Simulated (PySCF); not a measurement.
Compound: C₆H₁₁O₂ (doublet state).
Geometry (GFN2-xTB, Å), atoms numbered from 1 in this order:
```
atom  x, y, z in Å
C1     2.1150   -1.7602    0.5016
C2     1.5857   -0.6635    0.0733
C3     2.1865    0.7115    0.3170
O4     2.8085    1.2198   -0.8422
C5     0.3148   -0.5987   -0.7765
O6    -0.7034   -0.0316    0.0051
C7    -1.9403    0.0477   -0.6688
C8    -2.9692    0.6472    0.2753
H9     1.9435   -2.8100    0.4834
H10    1.3832    1.4102    0.5585
H11    2.8942    0.6650    1.1534
H12    3.5560    0.6531   -1.0631
H13    0.0286   -1.6062   -1.1160
H14    0.5273    0.0287   -1.6572
H15   -1.8343    0.6739   -1.5694
H16   -2.2547   -0.9582   -0.9916
H17   -2.6384    1.6274    0.6068
H18   -3.0881    0.0094    1.1466
H19   -3.9248    0.7439   -0.2326
```

The hyperfine couplings belong to this conformer and change with its torsions.

The species is `[H]/[C]=C(/CO)COCC` [radical].

Theory: UKS B3LYP, pcH-1 on C H O, non-relativistic, mean-field spin-orbit, GIAO (PySCF). Geometry: GFN2-xTB, one conformer, isolated molecule. A GFN2-xTB geometry isn't a minimum of the functional, and hyperfine couplings can be far from their values at a DFT geometry. The SCF solution wasn't tested for stability.

Problem. Give the principal g shifts and their parts.

Solution. 
| Δg (ppm) | 1 | 2 | 3 |
| --- | --- | --- | --- |
| relativistic mass correction | -153 | -153 | -153 |
| gauge correction | 31 | 9 | -38 |
| orbital Zeeman/spin–orbit | -407 | 82 | 443 |
| total | -529 | -62 | 252 |

So g = 2.00179, 2.00226, 2.00257 and g_iso = 2.00221; the tensor is rhombic: the two nearest values differ by 40 % of g3 − g1. Axes: g1 points within 12° of the C1–H9 bond.

Problem. What effective moment and Curie constant follow for a powder?

Solution. With the mean of g² = 4.0088 and S(S+1) = 0.75: μ_eff = √(⟨g²⟩S(S+1)) = 1.734 μB and χT = 0.12505·⟨g²⟩·S(S+1) = 0.376 cm³ K/mol (cgs; spin-Hamiltonian part alone).

Problem. How much does each term add to the isotropic shift?

Solution. The mass correction -153, the orbital-Zeeman/spin–orbit term 39 and the gauge correction 1 ppm, for a total of -113 ppm. The mass correction is the largest in size. The mass correction is the same along every axis, so the anisotropy comes from the other two: their spans along these axes are 69 (gauge) and 850 ppm (orbital Zeeman/spin–orbit).

Problem. What are the electron Larmor frequencies g μB B/h along the three axes at 350 mT?

Solution. 9.8061, 9.8084, 9.8100 GHz for g1, g2 and g3, a range of 3.8 MHz.

Problem. In a frozen sample, at which fields do the three g values resonate at 9.5, 34, 94 and 263 GHz (hyperfine left aside), and which band first spreads them over more than twice a line width of 1.0 mT?

Solution. 
| band | GHz | B(g3) mT | B(g2) mT | B(g1) mT | spread mT |
| --- | --- | --- | --- | --- | --- |
| X | 9.5 | 338.94 | 338.99 | 339.07 | 0.13 |
| Q | 34.0 | 1213.05 | 1213.24 | 1213.53 | 0.47 |
| W | 94.0 | 3353.73 | 3354.26 | 3355.04 | 1.31 |
| J | 263.0 | 9383.31 | 9384.78 | 9386.97 | 3.66 |

The spread grows in proportion to the frequency. J band is the first where it exceeds 2.0 mT.

Largest spin populations (Mulliken): C1 (+1.03), C2 (-0.17) and C5 (+0.07). C1 is the only atom above +0.15.

The HOMO–LUMO gaps are 6.31 eV among the α and 4.90 eV among the β orbitals.

Time: 1.8 min (grids of density and orbitals included); peak memory 1.1 GiB. Hardware: Arm Neoverse V1, one thread, no GPU, shared host with 32 logical CPUs at a one-minute load of 52.
